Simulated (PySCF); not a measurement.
PySCF input (HF/def2-TZVPD):

```python
from pyscf import gto, scf, dft

mol = gto.M(
    atom='''
    Al   -0.00000000   -0.00000000   -0.11870982
    H     0.00000000    0.00000000    1.54322771
    ''',
    basis='def2-tzvpd',
    charge=0,
    spin=0,
    verbose=4,
)

mf = scf.RHF(mol).density_fit(auxbasis='def2-universal-jkfit')
mf.conv_tol = 1e-9
mf.max_cycle = 100
mf.max_memory = 1500
mf.kernel()
if not mf.converged:
    mf = mf.newton()
    mf.kernel(mf.make_rdm1())
mf.analyze()
```

Output:

```
PySCF version 2.14.0

[INPUT] verbose = 4
[INPUT] num. atoms = 2
[INPUT] num. electrons = 14
[INPUT] charge = 0
[INPUT] spin (= nelec alpha-beta = 2S) = 0
[INPUT] symmetry False subgroup None
[INPUT] Mole.unit = angstrom
[INPUT] Symbol           X                Y                Z      unit          X                Y                Z       unit  Magmom
[INPUT]  1 Al     0.000000000000   0.000000000000  -0.118709820000 AA    0.000000000000   0.000000000000  -0.224329048096 Bohr   0.0
[INPUT]  2 H      0.000000000000   0.000000000000   1.543227710000 AA    0.000000000000   0.000000000000   2.916277719740 Bohr   0.0

nuclear repulsion = 4.13932751248478
number of shells = 20
number of NR pGTOs = 80
number of NR cGTOs = 52
basis = def2-tzvpd
ecp = {}

******** <class 'pyscf.df.df_jk.DFRHF'> ********
method = DFRHF
initial guess = minao
damping factor = 0
level_shift factor = 0
DIIS = <class 'pyscf.scf.diis.CDIIS'>
diis_start_cycle = 1
diis_space = 8
diis_damp = 0
SCF conv_tol = 1e-09
SCF conv_tol_grad = None
SCF max_cycles = 100
direct_scf = False
Set gradient conv threshold to 3.16228e-05
Initial guess from minao.
******** <class 'pyscf.df.df.DF'> ********
auxbasis = def2-universal-jkfit
init E= -242.221462832787
  HOMO = -0.17231888351253  LUMO = 0.00494257045709456  gap/eV = 4.82353
cycle= 1 E= -242.447093321015  delta_E= -0.226  |g|= 0.132  |ddm|= 0.803
  HOMO = -0.292142026985058  LUMO = 0.0219135441583888  gap/eV = 8.54589
cycle= 2 E= -242.456971745646  delta_E= -0.00988  |g|= 0.0362  |ddm|= 0.216
  HOMO = -0.289173167027078  LUMO = 0.0294943675982514  gap/eV = 8.67139
cycle= 3 E= -242.457697261188  delta_E= -0.000726  |g|= 0.0114  |ddm|= 0.0707
  HOMO = -0.28892349477586  LUMO = 0.0303547062880754  gap/eV = 8.68800
cycle= 4 E= -242.45778418357  delta_E= -8.69e-05  |g|= 0.00227  |ddm|= 0.0287
  HOMO = -0.289022085556887  LUMO = 0.0301296403727034  gap/eV = 8.68456
cycle= 5 E= -242.457790264242  delta_E= -6.08e-06  |g|= 0.000417  |ddm|= 0.00997
  HOMO = -0.289052793092438  LUMO = 0.0300613447624509  gap/eV = 8.68354
cycle= 6 E= -242.457790556881  delta_E= -2.93e-07  |g|= 8.57e-05  |ddm|= 0.00283
  HOMO = -0.289046237629003  LUMO = 0.0300574732566672  gap/eV = 8.68325
cycle= 7 E= -242.457790568991  delta_E= -1.21e-08  |g|= 1.13e-05  |ddm|= 0.000763
  HOMO = -0.289046138136548  LUMO = 0.0300565400758726  gap/eV = 8.68323
cycle= 8 E= -242.45779056911  delta_E= -1.19e-10  |g|= 1.27e-06  |ddm|= 8.16e-05
  HOMO = -0.289046240402509  LUMO = 0.0300563973506354  gap/eV = 8.68323
Extra cycle  E= -242.457790569111  delta_E= -1.48e-12  |g|= 4.2e-07  |ddm|= 5.89e-06
converged SCF energy = -242.457790569111
**** SCF Summaries ****
Total Energy =                        -242.457790569111353
Nuclear Repulsion Energy =               4.139327512484780
One-electron Energy =                 -345.583440194303932
Two-electron Energy =                   98.986322112707811
Two-electron Coulomb Energy =          117.432681896941631
DFT Exchange-Correlation Energy =      -18.446359784233820
HOMO-LUMO gap [eV] =                     8.683225055901048
**** MO energy ****
MO #1   energy= -58.4893463816258  occ= 2
MO #2   energy= -4.90136982185258  occ= 2
MO #3   energy= -3.21064343639816  occ= 2
MO #4   energy= -3.21064343639815  occ= 2
MO #5   energy= -3.2096206360843   occ= 2
MO #6   energy= -0.494727492016386 occ= 2
MO #7   energy= -0.289046240402509 occ= 2
MO #8   energy= 0.0300563973506354 occ= 0
MO #9   energy= 0.0300563973506421 occ= 0
MO #10  energy= 0.0622584421187486 occ= 0
MO #11  energy= 0.110133920525239  occ= 0
MO #12  energy= 0.118335730755528  occ= 0
MO #13  energy= 0.11833573075554   occ= 0
MO #14  energy= 0.121916934550169  occ= 0
MO #15  energy= 0.121916934550172  occ= 0
MO #16  energy= 0.164725871951068  occ= 0
MO #17  energy= 0.246167605330335  occ= 0
MO #18  energy= 0.303982220738909  occ= 0
MO #19  energy= 0.303982220738916  occ= 0
MO #20  energy= 0.347740178440219  occ= 0
MO #21  energy= 0.34774017844023   occ= 0
MO #22  energy= 0.357257001169351  occ= 0
MO #23  energy= 0.35725700116936   occ= 0
MO #24  energy= 0.368243224270602  occ= 0
MO #25  energy= 0.406361965672042  occ= 0
MO #26  energy= 0.406361965672051  occ= 0
MO #27  energy= 0.411769575927776  occ= 0
MO #28  energy= 0.602494121184282  occ= 0
MO #29  energy= 0.676296801763028  occ= 0
MO #30  energy= 0.899840365142024  occ= 0
MO #31  energy= 0.899840365142031  occ= 0
MO #32  energy= 0.914930046450298  occ= 0
MO #33  energy= 0.914930046450301  occ= 0
MO #34  energy= 0.970027374514113  occ= 0
MO #35  energy= 0.970027374514126  occ= 0
MO #36  energy= 0.999465486429774  occ= 0
MO #37  energy= 0.999465486429785  occ= 0
MO #38  energy= 1.03379138377574   occ= 0
MO #39  energy= 1.05016022418371   occ= 0
MO #40  energy= 1.05016022418372   occ= 0
MO #41  energy= 1.16078697852059   occ= 0
MO #42  energy= 2.04260499169855   occ= 0
MO #43  energy= 2.04260499169855   occ= 0
MO #44  energy= 2.18080074445991   occ= 0
MO #45  energy= 2.18080074445992   occ= 0
MO #46  energy= 2.30141452546069   occ= 0
MO #47  energy= 2.59251653212432   occ= 0
MO #48  energy= 3.12248061304972   occ= 0
MO #49  energy= 7.1967033381072    occ= 0
MO #50  energy= 9.8533959685295    occ= 0
MO #51  energy= 9.8533959685295    occ= 0
MO #52  energy= 10.0749477980112   occ= 0
 ** Mulliken pop on meta-lowdin orthogonal AOs  **
 ** Mulliken pop  **
pop of  0 Al 1s           2.00000
pop of  0 Al 2s           1.99992
pop of  0 Al 3s           1.78719
pop of  0 Al 4s           0.00857
pop of  0 Al 5s           0.00030
pop of  0 Al 6s           0.00009
pop of  0 Al 2px          1.99998
pop of  0 Al 2py          1.99998
pop of  0 Al 2pz          1.99999
pop of  0 Al 3px          0.00001
pop of  0 Al 3py          0.00001
pop of  0 Al 3pz          0.95900
pop of  0 Al 4px          0.00001
pop of  0 Al 4py          0.00001
pop of  0 Al 4pz          0.00349
pop of  0 Al 5px          0.00000
pop of  0 Al 5py          0.00000
pop of  0 Al 5pz          0.00062
pop of  0 Al 6px          0.00000
pop of  0 Al 6py          0.00000
pop of  0 Al 6pz          0.00011
pop of  0 Al 3dxy         0.00000
pop of  0 Al 3dyz         0.00000
pop of  0 Al 3dz^2        0.01995
pop of  0 Al 3dxz         0.00000
pop of  0 Al 3dx2-y2      0.00000
pop of  0 Al 4dxy         0.00000
pop of  0 Al 4dyz         0.00000
pop of  0 Al 4dz^2        0.00010
pop of  0 Al 4dxz         0.00000
pop of  0 Al 4dx2-y2      0.00000
pop of  0 Al 5dxy         0.00000
pop of  0 Al 5dyz         0.00000
pop of  0 Al 5dz^2        0.00042
pop of  0 Al 5dxz         0.00000
pop of  0 Al 5dx2-y2      0.00000
pop of  0 Al 4f-3         0.00000
pop of  0 Al 4f-2         0.00000
pop of  0 Al 4f-1         0.00000
pop of  0 Al 4f+0         0.00029
pop of  0 Al 4f+1         0.00000
pop of  0 Al 4f+2         0.00000
pop of  0 Al 4f+3         0.00000
pop of  1 H 1s            1.21284
pop of  1 H 2s            0.00055
pop of  1 H 3s            0.00304
pop of  1 H 2px           0.00000
pop of  1 H 2py           0.00000
pop of  1 H 2pz           0.00242
pop of  1 H 3px           0.00000
pop of  1 H 3py           0.00000
pop of  1 H 3pz           0.00110
 ** Mulliken atomic charges  **
charge of    0Al =      0.21995
charge of    1H =     -0.21995
Dipole moment(X, Y, Z, Debye):  0.00000, -0.00000,  0.04013
```
